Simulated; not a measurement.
Reactions of `C=C(C)CC(C)(C)C`.

Calculated with an electronic-structure code (gas phase, PBE0-D4/def2-TZVP geometries, no zero-point term in ΔE). CCSD(T)/CBS adds triple-zeta CCSD(T) − MP2 to the extrapolated MP2 energy (def2 sets, frozen cores). This one scheme is used for every species. DFT in def2-TZVPP. One conformer a species, not always the lowest.

```csv
reaction,LDA (SPW92) (kJ/mol),PBE0-D4 (kJ/mol),B97M-V (kJ/mol)
`C=C(C)CC(C)(C)C` → `C=CCCCCCC`,33,22,28
`C=C(C)CC(C)(C)C` + H–F → `CC(C)(C)F` + isobutene,3,2,-11
`C=C(C)CC(C)(C)C` → `C=C(C)C(CC)CC`,5,0,3
`C=C(C)CC(C)(C)C` + H₂ → isobutene + `CC(C)C`,-52,-65,-67
`C=C(C)CC(C)(C)C` → `CC[C@@H]1CCC[C@H]1C`,-75,-70,-52
`C=C(C)CC(C)(C)C` → `CC/C=C\C(C)(C)C`,20,16,19
`C=C(C)CC(C)(C)C` + BH₃ → `BC(=C)C` + `CC(C)(C)C`,-67,-66,-70
`C=C(C)CC(C)(C)C` + `O=CO` → methacrylic acid + `CC(C)(C)C`,-37,-36,-41
`C=C(C)CC(C)(C)C` → `C[C@@H]1CCCC[C@@H]1C`,-97,-86,-69
`C=C(C)CC(C)(C)C` + H₂ → `CC(C)(C)C` + propene,-44,-55,-59
```

Question: Give the CCSD(T)/CBS values in the same order. (Best estimate.)

Answer: Computed: 26, 14, 4, -56, -54, 17, -60, -32, -72, -52 kJ/mol.

Largest T1 diagnostic: 0.016, for `O=CO`.

Wall-clock times of runs on species here: PBE0-D4/def2-TZVP vibrational analysis (10 runs), 0.15 s to 2.7 min each. They ran on 2 to 4 threads of various AMD EPYC, Arm Neoverse and Intel Xeon processors (where recorded). Some shared hosts; development build.
